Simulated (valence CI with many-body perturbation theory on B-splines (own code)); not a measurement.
Values are calculated unless marked as measured or tabulated.
Th57+: input, log and results

Method: relativistic CI+MBPT: five valence electrons over a frozen Dirac-Fock core [Ar] 3d10, radial functions for each j: 11 s, 11 p, 10 d, 8 f, 5 g, 2 h, with the one-electron correlation potential Σ1 (screened to all orders), the two-electron term Σ2, the three-electron term Σ3, Breit, model QED; selected single and double excitations, second order for the rest, scaled by the run's own slope (own B-spline code, finite nucleus).

Command, and the settings that its task file holds:

```sh
python run_cv.py task.json out
```

```
atom Th  Z=90  mass_number=232  rms_radius_fm=5.7848
core [Ar] 3d10
valence 4s2 4p3
avg = 1
basis = M
breit = 1
cap = 32000
capref = 2000
cscale = 1
de = 0.0
dress = 0
eps = 2e-08
extrap = 1
h = 0.27
hh = 1
l2 = 3
lcore = 6
maxit = 60
n2 = 5
natural = 1
nlev = 150
nno = [5, 5, 5, 4, 2, 1]
nroot = 36
nsp = [6, 6, 5, 4, 3, 1]
pt2 = 1
qed = 1
rpa = 1
s1 = 1
s2 = 1
s3 = 1
screen = 1
tol = 2e-05
whole = 1
```

Problem. Roughly how long does this run take on one core of Arm Neoverse V1, and how much memory?

Solution. 5.2 min on 1 thread of Arm Neoverse V1, with other jobs on the host, peak memory 1.2 GiB.

Log. The first blocks belong to the next ion, which gives the ionisation energy. Fields: 2J, parity (1 odd), roots, reference size, generating configurations, candidates as configurations/state functions, variational space P, stored matrix elements, Davidson steps; e2 is the range of second-order energies in hartree. The first line gives the box (bohr), its intervals, the orbitals and the steps of their self-consistent field. Window is the range of levels sought, series limit the energy at which the first omitted orbital would enter, core excitation an estimate of the first excitation out of the core, left out the lowest levels not solved, and shifts from estimates the range by which levels moved from their first estimate, all in cm⁻¹.

```
rmax 4.0 intervals 58 orbitals 83 references ['4s2 4p3', '4s 4p4', '4s2 4p2 4d', '4s2 4p2 4f', '4s 4p3 4d'] scf 4 t 1.7
2J=0 par=0 roots 2 ref 22 generators 5 cand 12758/20285 P 2303/3199 nnz 1.4e+06 it 5
2J=0 par=0 roots 2 ref 22 generators 8 cand 14573/24880 P 3689/5380 nnz 3.1e+06 it 5
   second order: generators 17 cand 27162/53650 e2 -0.00004 -0.00002
reference levels 1332, estimated 606, window 7867073 1/cm; series limit 21431450, core excitation 21033337
2J=3 par=1 roots 29 ref 158 generators 34 cand 80880/1087256 P 1494/6400 nnz 4.2e+06 it 8
2J=3 par=1 roots 29 ref 158 generators 60 cand 104583/1559652 P 5810/31998 nnz 6.2e+07 it 9
   second order: generators 87 cand 129140/2130807 e2 -0.01160 -0.00252
2J=3 par=0 roots 22 ref 107 generators 32 cand 86803/1094271 P 1658/7205 nnz 5e+06 it 7
2J=3 par=0 roots 22 ref 107 generators 64 cand 105840/1587966 P 6556/31999 nnz 5.3e+07 it 9
   second order: generators 94 cand 147639/2397625 e2 -0.00811 -0.00278
2J=5 par=1 roots 27 ref 180 generators 30 cand 85023/1480076 P 1270/6400 nnz 4.5e+06 it 10
2J=5 par=1 roots 27 ref 180 generators 56 cand 104445/1988475 P 5017/31985 nnz 6.7e+07 it 10
   second order: generators 85 cand 130033/2590364 e2 -0.01196 -0.00458
2J=5 par=0 roots 22 ref 118 generators 29 cand 80480/1238318 P 1445/7214 nnz 5.3e+06 it 8
2J=5 par=0 roots 22 ref 118 generators 59 cand 108807/2137939 P 5785/31989 nnz 5.6e+07 it 9
   second order: generators 93 cand 149300/3189710 e2 -0.00912 -0.00381
2J=1 par=1 roots 17 ref 92 generators 31 cand 81590/609628 P 2028/6400 nnz 3.7e+06 it 5
2J=1 par=1 roots 17 ref 92 generators 50 cand 96715/828798 P 8031/31995 nnz 5.3e+07 it 8
   second order: generators 72 cand 109774/1036033 e2 -0.00557 -0.00163
2J=1 par=0 roots 14 ref 64 generators 28 cand 73752/534065 P 2250/6397 nnz 3.2e+06 it 5
2J=1 par=0 roots 14 ref 64 generators 55 cand 96512/818788 P 9196/31998 nnz 4.5e+07 it 6
   second order: generators 81 cand 115369/1064137 e2 -0.00436 -0.00103
2J=7 par=0 roots 16 ref 96 generators 24 cand 79817/1341671 P 1343/7186 nnz 5.4e+06 it 5
2J=7 par=0 roots 16 ref 96 generators 52 cand 110814/2326783 P 5412/31989 nnz 5.8e+07 it 9
   second order: generators 78 cand 134624/3239776 e2 -0.00844 -0.00550
2J=7 par=1 roots 21 ref 166 generators 26 cand 79872/1431450 P 1280/6399 nnz 4.5e+06 it 9
2J=7 par=1 roots 21 ref 166 generators 53 cand 103595/2147501 P 5073/32000 nnz 6.6e+07 it 10
   second order: generators 82 cand 132222/3084497 e2 -0.01125 -0.00455
2J=9 par=0 roots 10 ref 67 generators 19 cand 74440/1220113 P 1470/6400 nnz 4.1e+06 it 8
2J=9 par=0 roots 10 ref 67 generators 41 cand 101887/2036774 P 5814/31999 nnz 5.8e+07 it 9
   second order: generators 69 cand 126745/2826189 e2 -0.00667 -0.00506
2J=9 par=1 roots 11 ref 122 generators 16 cand 66788/1240921 P 1480/6400 nnz 4.4e+06 it 5
2J=9 par=1 roots 11 ref 122 generators 38 cand 91621/1849078 P 5503/32000 nnz 6.6e+07 it 8
   second order: generators 61 cand 107255/2371679 e2 -0.00715 -0.00312
2J=11 par=1 roots 3 ref 74 generators 8 cand 49437/849264 P 1694/6398 nnz 4e+06 it 5
2J=11 par=1 roots 3 ref 74 generators 25 cand 81752/1479278 P 5500/31997 nnz 7.2e+07 it 6
   second order: generators 40 cand 94564/1869913 e2 -0.00314 -0.00228
2J=11 par=0 roots 3 ref 31 generators 8 cand 51897/793656 P 1578/6387 nnz 3.9e+06 it 5
2J=11 par=0 roots 3 ref 31 generators 22 cand 79770/1498795 P 5205/32000 nnz 6.7e+07 it 6
   second order: generators 40 cand 111153/2408871 e2 -0.00365 -0.00237
left out: unestimated 9783892, estimated 8394842, shifts from estimates -566 to 151
operators 3.1
```

The Davidson iterations converged.

The last digits are not significant, and no measured levels were compared; by estimate large intervals hold to a few tenths of a per cent, small ones and those within an open d or f shell to about a per cent. Among the levels kept, up to 2000 cm⁻¹ of a level comes from second order outside the variational space, and about a tenth of that is noise between levels of different J, which matters for small intervals.

* Valence energy: -739.2392 hartree
* Ionisation energy: 3595.6 eV (NIST: 3593 ± 6 eV (theoretical))
* Reference configurations for the orbitals: 4s2 4p3, 4s 4p4, 4s2 4p2 4d, 4s2 4p2 4f, 4s 4p3 4d
* Radial orbitals: 83
* Box radius: 3.999 bohr
* Largest variational space: 32000
* Lowest levels: (4s^2 4p1/2^2 4p3/2) J=3/2 0.00, (4s^2 4p1/2^2 4d3/2) J=3/2 212.56, (4s^2 4p1/2 4p3/2^2) J=3/2 266.02, (4s^2 4p1/2 4p3/2^2) J=5/2 273.07, (4s^2 4p1/2^2 4d5/2) J=5/2 278.75, (4s^2 4p1/2 4p3/2^2) J=1/2 282.24, (4s 4p1/2^2 4p3/2^2) J=5/2 408.97, (4s 4p1/2^2 4p3/2^2) J=1/2 429.24, (4s 4p1/2^2 4p3/2^2) J=3/2 431.21, (4s^2 4p1/2 4p3/2 4d3/2) J=5/2 [a] 477.17, (4s^2 4p1/2 4p3/2 4d3/2) J=3/2 [a] 478.24, (4s^2 4p1/2 4p3/2 4d3/2) J=1/2 [a] 478.32, (4s^2 4p1/2 4p3/2 4d3/2) J=7/2 484.58, (4s^2 4p1/2 4p3/2 4d3/2) J=5/2 [b] 504.10 eV

Levels are named by their leading jj configuration (3d3/2^4 stands for four electrons in 3d with j = 3/2), which in mixed levels can hold well under half, so a name can repeat and another be missing. Letters in brackets count levels of one name in rising energy.
